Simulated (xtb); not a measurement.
Ga7Sb7H20 nanodot (charge 0, multiplicity 1), GFN2-xTB run with xtb. Convergence was not reached.

```
xtb start.xyz --ohess tight --gfn 2 --chrg 0 --uhf 0 --iterations 400

# start.xyz
34

Sb    -2.293300     0.756700     0.756700
Ga    -0.768300    -0.768300     2.281700
Ga    -0.768300     2.281700    -0.768300
Sb     0.756700    -2.293300     0.756700
Sb     0.756700     0.756700    -2.293300
Ga     2.281700    -0.768300    -0.768300
Ga    -3.818300    -0.768300    -0.768300
Sb    -2.293300    -2.293300    -2.293300
Ga    -0.768300    -3.818300    -0.768300
Ga    -0.768300    -0.768300    -3.818300
Sb     0.756700     0.756700     3.806700
Sb     0.756700     3.806700     0.756700
Ga     2.281700     2.281700     2.281700
Sb     3.806700     0.756700     0.756700
H     -3.297900     1.761300     1.761300
H     -1.674700    -1.674700     3.188200
H     -1.674700     3.188200    -1.674700
H      1.761300    -3.297900     1.761300
H      1.761300     1.761300    -3.297900
H      3.188200    -1.674700    -1.674700
H     -4.724700     0.138200    -1.674700
H     -4.724700    -1.674700     0.138200
H     -3.297900    -3.297900    -3.297900
H      0.138200    -4.724700    -1.674700
H     -1.674700    -4.724700     0.138200
H      0.138200    -1.674700    -4.724700
H     -1.674700     0.138200    -4.724700
H     -0.247900     1.761300     4.811300
H      1.761300    -0.247900     4.811300
H     -0.247900     4.811300     1.761300
H      1.761300     4.811300    -0.247900
H      3.188200     3.188200     3.188200
H      4.811300    -0.247900     1.761300
H      4.811300     1.761300    -0.247900
```

The last lines of the output:

```
  Final Singlepoint
```
